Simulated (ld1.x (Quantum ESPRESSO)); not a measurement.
## Logarithmic derivatives: oxygen, TM

| Item | Value |
| --- | --- |
| Element | O (Z = 8) |
| Generator | ld1.x (Quantum ESPRESSO) 7.5 |
| Type | norm-conserving Troullier–Martins (Kleinman–Bylander form) |
| Functional | PBE |
| Relativity | scalar-relativistic |
| Frozen core | [He] |
| Valence charge | 6 |
| Reference configuration | 2s2 2p4 |
| Partial waves | 2p (bound): rc 2.10 bohr; 2s (bound): rc 0.65 bohr |
| Local potential | the s channel |
| Core correction | none |

The phase is arctan(r·u′/u) with u = r·R(r), unwrapped; energies in Ry, scanned from -4 to 5 Ry. A pole is an energy at which the radial function vanishes at the test radius. The pseudo phase is shifted by a multiple of π to meet the all-electron one at the reference energy, and phase errors are pseudo minus all-electron; the curves can meet again beyond the range given. Levels narrower than the energy grid can be missing from the lists of poles.

| channel | radius (bohr) | reference energy (Ry) | poles, all-electron | poles, pseudo | unbroken range about the reference energy with phases within 0.05 rad | phase error 1 Ry above the reference energy (rad) |
| --- | --- | --- | --- | --- | --- | --- |
| s | 2.29 | -1.76 | -1.53 | -1.53 | the whole range | -0.000 |
| p | 2.29 | -0.66 | -0.35 | -0.34 | below 1.3 | +0.010 |

Phases in the p channel:

```csv
E (Ry),all-electron,pseudo
-4.00,1.347,1.347
-3.76,1.339,1.339
-3.52,1.330,1.330
-3.28,1.320,1.321
-3.04,1.309,1.309
-2.80,1.295,1.296
-2.56,1.280,1.280
-2.32,1.260,1.261
-2.08,1.235,1.236
-1.84,1.201,1.203
-1.60,1.152,1.154
-1.36,1.068,1.071
-1.12,0.885,0.889
-0.88,0.234,0.240
-0.64,-1.120,-1.120
-0.40,-1.528,-1.526
-0.16,-1.674,-1.670
0.08,-1.758,-1.752
0.32,-1.823,-1.814
0.56,-1.884,-1.869
0.80,-1.949,-1.927
1.04,-2.026,-1.994
1.28,-2.128,-2.076
1.52,-2.271,-2.185
1.76,-2.489,-2.339
2.00,-2.824,-2.567
2.24,-3.273,-2.899
2.48,-3.704,-3.313
2.72,-4.009,-3.697
2.96,-4.205,-3.976
3.20,-4.333,-4.162
3.44,-4.421,-4.289
3.68,-4.486,-4.378
3.92,-4.536,-4.444
4.16,-4.575,-4.494
4.40,-4.608,-4.534
4.64,-4.635,-4.567
4.88,-4.659,-4.594
```

Cost: the calculation behind this took 0.6 s on one thread (processor not recorded).
